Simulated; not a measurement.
Two structures of C$_{2}$H$_{4}$BrF, closed shell, reached by relaxing down either side of one saddle point (PBE0-D4/def2-TZVP). Energies are electronic, without zero-point energy. Computed with an electronic-structure code (basis: def2-TZVPP and def2-QZVPP); correlated methods freeze the cores. Filled d shells of the heavier atoms are correlated. The def2 sets are not built for correlating such inner shells, so the correlated values are less sure here. Extrapolation: Hartree–Fock as exp(−7.88 √X), correlation as X^−2.97. First:

Br1  (-1.943, -0.411, 1.000)
C2  (-0.602, 0.108, -0.324)
F3  (-0.743, -0.692, -1.414)
H4  (-0.874, 1.124, -0.608)
C5  (0.782, -0.012, 0.237)
H6  (0.898, 0.644, 1.100)
H7  (1.501, 0.279, -0.532)
H8  (0.981, -1.040, 0.541)
(Å)

Second:

Br1  (-1.379, -1.785, 2.004)
C2  (-0.161, 0.651, -0.827)
F3  (-0.539, -0.018, -1.913)
H4  (-0.810, 1.495, -0.618)
C5  (0.887, 0.292, -0.108)
H6  (1.157, 0.879, 0.760)
H7  (1.498, -0.558, -0.383)
H8  (-0.654, -0.956, 1.086)
(Å)

Problem. Which bonds change from the first to the second?

Solution. C₂H₄BrF (CC(F)Br) → C₂H₃F (C=CF) + HBr; bonds formed: Br1–H8; bonds broken: Br1–C2, C5–H8.

Problem. Give the saddle point's structure and its height above each. (Judge from chemistry; the value comes from the calculation.)

Solution. By the calculation: 57.41 kcal/mol above the first and 36.29 kcal/mol above the second (CCSD(T) at an estimated basis limit (MP2 extrapolated from triple and quadruple zeta, plus CCSD(T) − MP2 in triple zeta)).
```tsv
atom	x (Å)	y (Å)	z (Å)
Br1	-1.6673	-1.1946	1.3297
C2	-0.3394	0.4215	-0.6022
F3	-0.6208	-0.1592	-1.7157
H4	-1.0706	1.1597	-0.2916
C5	0.8157	0.0837	0.1006
H6	1.1902	0.8520	0.7707
H7	1.5466	-0.5192	-0.4277
H8	0.1456	-0.6439	0.8363
```

No T1 diagnostic of these runs exceeds 0.022.

For scale, one of the runs: CCSD(T)/def2-TZVPP, 197 basis functions, launched by `dft run in.yaml --threads 4 --pin off --events-out ev --progress --plain --max-ram 9574MiB`. Hardware: 4 CPU threads of an Intel Xeon Platinum 8259CL, shared host. Wall time 64 s; peak host memory 2.6 GiB.
